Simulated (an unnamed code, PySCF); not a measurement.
diethyl sulfide (C$_{4}$H$_{10}$S), singlet, geometry from GFN2-xTB. Base run: CASSCF(6,4)/STO-3G (PySCF).

Here is a job for PySCF.
```python
from pyscf import gto, scf, mcscf
import numpy

mol = gto.Mole()
mol.atom = '''
    C     2.560606   -0.007073   -0.238776
    C     1.106287    0.252624   -0.579897
    S     0.038089   -0.230263    0.827561
    C    -1.553677    0.474351    0.280217
    C    -2.193098   -0.309231   -0.850637
    H     2.850382    0.563015    0.640595
    H     3.196441    0.283569   -1.072749
    H     2.716469   -1.062629   -0.029508
    H     0.930452    1.312665   -0.769247
    H     0.802839   -0.330055   -1.450228
    H    -1.374642    1.513101   -0.000620
    H    -2.182362    0.450852    1.169773
    H    -2.314900   -1.350947   -0.563325
    H    -1.582579   -0.265909   -1.749864
    H    -3.172224    0.106516   -1.081247
'''
mol.basis = 'sto-3g'
mol.charge = 0
mol.spin = 0
mol.verbose = 4
mol.build()

mf = scf.RHF(mol)
mf.kernel()
mc = mcscf.CASSCF(mf, 4, 6)
mc.fix_spin_(ss=0.0)
mc.kernel()
occ = numpy.linalg.eigvalsh(mc.fcisolver.make_rdm1(mc.ci, mc.ncas, mc.nelecas))[::-1]
ss = mc.fcisolver.spin_square(mc.ci, mc.ncas, mc.nelecas)[0]
print('natural occupations', occ.round(4), ' <S^2>', round(ss, 4))
```

Programs used: unnamed code, PySCF; a row that names a program was run with it.

Variants of this job, named by their change:

```csv
change,ΔE vs base (mEh),natural occupations,<S^2> of the state
base,0.000,2.00 2.00 1.97 0.03,0.00
"active space = 4 electrons, 6 orbitals",…,…,0.00
correction = SC-NEVPT2,-219.1,2.00 2.00 1.97 0.03,0.00
"code = unnamed; correction = SC-NEVPT2, all electrons",-219.1,-,-
"active space = 4 electrons, 3 orbitals",0.707,2.00 1.97 0.03,0.00
code = unnamed,0.024,-,-
solver = newton,0.000,2.00 2.00 1.97 0.03,0.00
"active space = 6 electrons, 8 orbitals",-38.784,1.98 1.97 1.96 0.03 0.03 0.02 0.00 0.00,0.00
conv_tol = 1e-5,0.001,2.00 2.00 1.97 0.03,0.00
state_average = 2 states,…,-,-
"active space = 8 electrons, 8 orbitals",…,…,0.00
```

Question: Complete the blanks.

Answer: 
- active space = 4 electrons, 6 orbitals, ΔE vs base (mEh): -18.929
- active space = 4 electrons, 6 orbitals, natural occupations: 1.97 1.97 0.03 0.03 0.00 0.00
- state_average = 2 states, ΔE vs base (mEh): 2.277
- active space = 8 electrons, 8 orbitals, ΔE vs base (mEh): -57.857
- active space = 8 electrons, 8 orbitals, natural occupations: 1.98 1.98 1.97 1.96 0.04 0.03 0.02 0.02

Active orbitals are taken around the Fermi level unless the row says otherwise; CASSCF can end in different local minima, and two programs can end on different orbitals. State-averaged rows give the lowest state.
